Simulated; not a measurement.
Program: an electronic-structure code.

input.yaml

```yaml
crystal:
  lattice:
    - [0.0, 5.43, 5.43]
    - [5.43, 0.0, 5.43]
    - [5.43, 5.43, 0.0]
  atoms:
    - { symbol: Si, position: [-0.04580205, 0.01900663, 0.03133885] }
    - { symbol: Si, position: [0.11097032, 0.12955509, 0.13276408] }
    - { symbol: Si, position: [-0.00080538, -0.00369796, 0.50606995] }
    - { symbol: Si, position: [0.14062443, 0.06684068, 0.66219284] }
    - { symbol: Si, position: [-0.00021883, 0.5026823, -0.01034193] }
    - { symbol: Si, position: [0.14821643, 0.64046469, 0.0734806] }
    - { symbol: Si, position: [0.00647825, 0.50933756, 0.4706277] }
    - { symbol: Si, position: [0.12378315, 0.62084149, 0.6142428] }
    - { symbol: Si, position: [0.48467867, -0.0125059, -0.00947301] }
    - { symbol: Si, position: [0.59713483, 0.1166429, 0.12196086] }
    - { symbol: Si, position: [0.50861854, 0.01097909, 0.48038865] }
    - { symbol: Si, position: [0.62637436, 0.128276, 0.61669548] }
    - { symbol: Si, position: [0.52449509, 0.47409626, -0.00126594] }
    - { symbol: Si, position: [0.62708354, 0.61346243, 0.12745881] }
    - { symbol: Si, position: [0.49841868, 0.50236843, 0.50103905] }
    - { symbol: Si, position: [0.62300978, 0.6307985, 0.62180774] }
    - { symbol: O, position: [0.27561477, 0.80284751, 0.81234168] }
magnetization:
  spin_polarized: true
basis:
  ecutwfc: 420.0
kpoints:
  mp_grid: { grid: [2, 2, 2] }
hamiltonian:
  xc: pbe
  dispersion: d3bj
  pseudopotentials: { kind: paw, paw: { folder: soft_1 } }
scf:
  occupations: { method: gaussian, width: 0.02 }
  lower_state_search: "off"
  max_iter: 56
neb:
  images: 3
  f_tol: 0.05
  max_iterations: 8
  order_check: false
  final_atoms:
    - { symbol: O, position: [0.50884237, 0.83072568, 0.33013055] }
    - { symbol: Si, position: [0.63048316, 0.60637405, 0.65724108] }
    - { symbol: Si, position: [0.4952578, 0.54986126, 0.47756057] }
    - { symbol: Si, position: [0.63034303, 0.60643504, 0.10598752] }
    - { symbol: Si, position: [0.46072818, 0.51329833, 0.01295237] }
    - { symbol: Si, position: [0.60248834, 0.13265306, 0.63260803] }
    - { symbol: Si, position: [0.49526807, -0.02225377, 0.47756124] }
    - { symbol: Si, position: [0.63047042, 0.15752712, 0.10597336] }
    - { symbol: Si, position: [0.49485444, -0.0221714, 0.04987027] }
    - { symbol: Si, position: [0.12569523, 0.63250035, 0.62101021] }
    - { symbol: Si, position: [0.00048592, 0.49443396, 0.51102825] }
    - { symbol: Si, position: [0.08744384, 0.63767951, 0.13740836] }
    - { symbol: Si, position: [0.00027555, 0.49438186, -0.00576675] }
    - { symbol: Si, position: [0.12569474, 0.12117429, 0.6210328] }
    - { symbol: Si, position: [-0.02535559, 0.00844051, 0.50885418] }
    - { symbol: Si, position: [0.12518771, 0.12113904, 0.13285729] }
    - { symbol: Si, position: [0.00036276, 0.01130832, -0.00573514] }
```

Launched with:

```bash
$ dft run input.yaml --threads 2 --pin off --max-ram 5120MiB --backend cpu --events-out ev --progress --plain --runs-dir out
```

Problem. What happens when this is run?

Solution. The input was rejected before any iteration.

```
Error: 2 input errors — fix all and re-run
  1. invalid value for `neb.final_atoms`: atom 0 is O but atom 0 of crystal.atoms is Si — the final endpoint must list the same atoms in the same order
  2. invalid value for `neb.final_atoms`: atom 16 is Si but atom 16 of crystal.atoms is O — the final endpoint must list the same atoms in the same order
```

Time and hardware: the PBE-D3(BJ) path search behind this (17 atoms in its input) lasted 0.02 s of wall time on 2 threads of AMD EPYC 9R45 (Zen 5). The host was shared with other jobs. The program was a development build.
